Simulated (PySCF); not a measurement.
Species: allyl acetate, C₅H₈O₂.
Atom-mapped SMILES: `[CH2:1]=[CH:2][CH2:3][O:4][C:5]([CH3:6])=[O:7]` (hydrogens: H8, H9 on C1; H10 on C2; H11, H12 on C3; H13, H14, H15 on C6)

The same species was optimised twice, with GFN2-xTB and with PBE0-D3(BJ)/def2-SVP (PySCF), and the same property calculations (PySCF, gas phase) were run on both structures.

```json
{"coordinate": "C1=C2 (Å)", "GFN2-xTB": "1.319", "PBE0-D3(BJ)/def2-SVP": "1.332", "change": "+0.013"}
{"coordinate": "C5–C6 (Å)", "GFN2-xTB": "1.507", "PBE0-D3(BJ)/def2-SVP": "1.501", "change": "-0.006"}
{"coordinate": "O4–C5 (Å)", "GFN2-xTB": "1.338", "PBE0-D3(BJ)/def2-SVP": "1.343", "change": "+0.005"}
{"coordinate": "C2–C3 (Å)", "GFN2-xTB": "1.499", "PBE0-D3(BJ)/def2-SVP": "1.495", "change": "-0.004"}
{"coordinate": "C3–O4 (Å)", "GFN2-xTB": "1.432", "PBE0-D3(BJ)/def2-SVP": "1.430", "change": "-0.002"}
{"coordinate": "C5=O7 (Å)", "GFN2-xTB": "1.201", "PBE0-D3(BJ)/def2-SVP": "1.202", "change": "+0.001"}
{"coordinate": "O4–C5–C6 (°)", "GFN2-xTB": "110.7", "PBE0-D3(BJ)/def2-SVP": "111.6", "change": "+0.9"}
{"coordinate": "C3–O4–C5 (°)", "GFN2-xTB": "117.1", "PBE0-D3(BJ)/def2-SVP": "116.3", "change": "-0.8"}
{"coordinate": "C6–C5–O7 (°)", "GFN2-xTB": "125.2", "PBE0-D3(BJ)/def2-SVP": "124.8", "change": "-0.4"}
{"coordinate": "O4–C5–O7 (°)", "GFN2-xTB": "124.1", "PBE0-D3(BJ)/def2-SVP": "123.7", "change": "-0.4"}
{"coordinate": "C2–C3–O4 (°)", "GFN2-xTB": "111.3", "PBE0-D3(BJ)/def2-SVP": "111.1", "change": "-0.2"}
{"coordinate": "C1–C2–C3 (°)", "GFN2-xTB": "123.8", "PBE0-D3(BJ)/def2-SVP": "123.9", "change": "+0.1"}
{"coordinate": "C1–C2–C3–O4 (°)", "GFN2-xTB": "129", "PBE0-D3(BJ)/def2-SVP": "117", "change": "-12"}
{"coordinate": "C2–C3–O4–C5 (°)", "GFN2-xTB": "-85", "PBE0-D3(BJ)/def2-SVP": "-87", "change": "-2"}
{"coordinate": "C3–O4–C5–C6 (°)", "GFN2-xTB": "180", "PBE0-D3(BJ)/def2-SVP": "177", "change": "-3"}
```

Rotational constants: A = 5879, B = 1590, C = 1416 MHz (GFN2-xTB) against A = 5503, B = 1644, C = 1464 MHz (PBE0-D3(BJ)/def2-SVP). Point groups within 0.08 Å: C1 and C1.

On the GFN2-xTB structure: HOMO (eV) -7.70 [PBE0/pcSseg-1]; LUMO (eV) 0.05 [PBE0/pcSseg-1]; dipole (D) 1.70 [PBE0/pcSseg-1]; GIAO shielding of C1 (ppm) 59.0 [PBE0/pcSseg-1]; GIAO shielding of C2 (ppm) 45.0 [PBE0/pcSseg-1]; GIAO shielding of C3 (ppm) 117.2 [PBE0/pcSseg-1]; GIAO shielding of O4 (ppm) 113.2 [PBE0/pcSseg-1]; GIAO shielding of C5 (ppm) 11.4 [PBE0/pcSseg-1]; GIAO shielding of C6 (ppm) 163.9 [PBE0/pcSseg-1]; GIAO shielding of O7 (ppm) -103.0 [PBE0/pcSseg-1].

Question: What do these properties become on the PBE0-D3(BJ)/def2-SVP structure?

Answer: 
| property | level | on GFN2-xTB | on PBE0-D3(BJ)/def2-SVP | change |
| --- | --- | --- | --- | --- |
| HOMO (eV) | PBE0/pcSseg-1 | -7.70 | -7.73 | -0.03 |
| LUMO (eV) | PBE0/pcSseg-1 | 0.05 | -0.08 | -0.13 |
| dipole (D) | PBE0/pcSseg-1 | 1.70 | 1.61 | -0.09 |
| energy, GFN2-xTB geometry as zero (kcal/mol) | PBE0/pcSseg-1 | 0.0 | -0.5 | -0.5 |
| GIAO shielding of C1 (ppm) | PBE0/pcSseg-1 | 59.0 | 51.9 | -7.1 |
| GIAO shielding of C2 (ppm) | PBE0/pcSseg-1 | 45.0 | 44.0 | -1.0 |
| GIAO shielding of C3 (ppm) | PBE0/pcSseg-1 | 117.2 | 119.1 | +1.9 |
| GIAO shielding of O4 (ppm) | PBE0/pcSseg-1 | 113.2 | 109.6 | -3.6 |
| GIAO shielding of C5 (ppm) | PBE0/pcSseg-1 | 11.4 | 11.0 | -0.4 |
| GIAO shielding of C6 (ppm) | PBE0/pcSseg-1 | 163.9 | 162.8 | -1.1 |
| GIAO shielding of O7 (ppm) | PBE0/pcSseg-1 | -103.0 | -103.5 | -0.5 |

The heavy atoms differ by 0.090 Å rms after alignment. Among bonds between heavy atoms C1=C2 changes most (+0.013 Å). Changes are differences of the printed values. Neither structure is proved a minimum here.

Shape of the structure used: `[CH2:1]=[CH:2][CH2:3][O:4][C:5]([CH3:6])=[O:7]`: C1–C2–C3–O4 117°, C2–C3–O4–C5 -87°, C3–O4–C5–C6 177°.

Wall time of the runs with 15 atoms in the input: PBE0/pcSseg-1 NMR shielding (2 runs), 17 s each; PBE0-D3(BJ)/def2-SVP geometry optimisation, 68 s. They ran on one thread (processor not recorded). Each time covers all that its run computed.
